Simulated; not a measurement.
`[CH3][Al]([SiH3])[BH]O` + CH₃OH → `[CH3][Al]([SiH3])[CH2]O` + `BO`  (formal exchange of groups at the Al–B bond)

Gas-phase electronic energies from the program, PBE0-D4/def2-TZVP geometries. CBS: MP2 limit from def2 TZ/QZ plus the TZ coupled-cluster correction, frozen cores. This one scheme is used for every species. Functionals use def2-TZVPP. B3LYP here is the variant with VWN-RPA as its local correlation; programs differ in this. Each species was taken in one conformer, which may not be the lowest.

`[CH3][Al]([SiH3])[BH]O`:

Z-matrix (Å, degrees):
```
C
Al 1 1.956
H 1 1.092 2 113.1
H 1 1.096 2 110.4 3 -121.0
H 1 1.095 2 110.9 3 121.6
Si 2 2.480 1 119.0 3 -177.9
B 2 2.170 1 128.5 3 2.5
H 6 1.500 2 110.8 1 -178.9
H 6 1.493 2 113.7 1 -60.1
H 6 1.493 2 113.6 1 62.4
O 7 1.355 2 118.7 1 179.1
H 7 1.204 2 127.5 1 -1.0
H 11 0.963 7 113.9 2 0.1
```

CH₃OH:

Z-matrix (Å, degrees):
```
C
O 1 1.409
H 1 1.097 2 112.4
H 1 1.090 2 107.0 3 -118.5
H 1 1.097 2 112.4 3 123.0
H 2 0.959 1 108.5 3 -61.6
```

`[CH3][Al]([SiH3])[CH2]O`:

Z-matrix (Å, degrees):
```
C
Al 1 1.949
H 1 1.092 2 111.3
H 1 1.095 2 111.3 3 121.1
H 1 1.095 2 111.0 3 -120.6
Si 2 2.467 1 121.2 3 -178.1
C 2 1.977 1 121.6 3 2.1
H 6 1.494 2 111.6 1 59.3
H 6 1.493 2 113.5 1 -180.0
H 6 1.494 2 111.6 1 -59.4
O 7 1.424 2 110.2 1 -0.1
H 7 1.103 2 109.1 1 -122.9
H 7 1.103 2 109.1 1 122.8
H 11 0.961 7 109.0 2 180.0
```

`BO`:

Cartesian coordinates in Å:
```
B -0.055 -0.099 0.405
O -0.431 0.231 -0.846
H -0.929 -0.259 1.206
H 1.107 -0.221 0.684
H 0.308 0.348 -1.450
```

```json
{"level": "r2SCAN-D4", "ΔE (kJ/mol)": "-23.8", "difference from CCSD(T)/CBS": "-0.1"}
{"level": "B3LYP-D4", "ΔE (kJ/mol)": "-26.4", "difference from CCSD(T)/CBS": "-2.7"}
{"level": "B2PLYP", "ΔE (kJ/mol)": "-27.1", "difference from CCSD(T)/CBS": "-3.4"}
{"level": "PBE", "ΔE (kJ/mol)": "-16.2", "difference from CCSD(T)/CBS": "7.5"}
{"level": "MP2/def2-TZVPP", "ΔE (kJ/mol)": "-29.5", "difference from CCSD(T)/CBS": "-5.8"}
{"level": "SCS-MP2/def2-TZVPP", "ΔE (kJ/mol)": "-27.9", "difference from CCSD(T)/CBS": "-4.2"}
{"level": "CCSD/def2-TZVPP", "ΔE (kJ/mol)": "-23.3", "difference from CCSD(T)/CBS": "0.4"}
{"level": "HF/CBS(def2)", "ΔE (kJ/mol)": "-29.0", "difference from CCSD(T)/CBS": "-5.3"}
{"level": "MP2/CBS(def2)", "ΔE (kJ/mol)": "-30.9", "difference from CCSD(T)/CBS": "-7.2"}
{"level": "CCSD/CBS(def2)", "ΔE (kJ/mol)": "-24.7", "difference from CCSD(T)/CBS": "-1.0"}
{"level": "CCSD(T)/CBS", "ΔE (kJ/mol)": "-23.7", "difference from CCSD(T)/CBS": "0"}
```

Largest T1 diagnostic among the species: 0.014.

CCSD(T)/CBS has its own doubt, a few kJ/mol and more with outer-core shells, so smaller differences from it don't rank the levels.

Wall-clock times of runs on species here (5 to 14 atoms): PBE0-D4/def2-TZVPP single point (4 runs), 0.65 to 4.3 s each; B3LYP-D4/def2-TZVPP single point (4 runs), 0.85 to 6 s each; r2SCAN-D4/def2-TZVPP single point (4 runs), 1.5 to 6 s each; PBE0-D4/def2-TZVP relaxation (4 runs), 3.9 s to 3.3 min each; PBE0-D4/def2-TZVP vibrational analysis (3 runs), 13 s to 4.4 min each; CCSD(T)/def2-TZVPP single point (4 runs), 2.5 s to 13 min each. They ran on 2 to 4 threads of Arm Neoverse V2 or Intel Xeon Platinum 8375C (where recorded). Some hosts were shared, so the times are rough. The program was a development build.
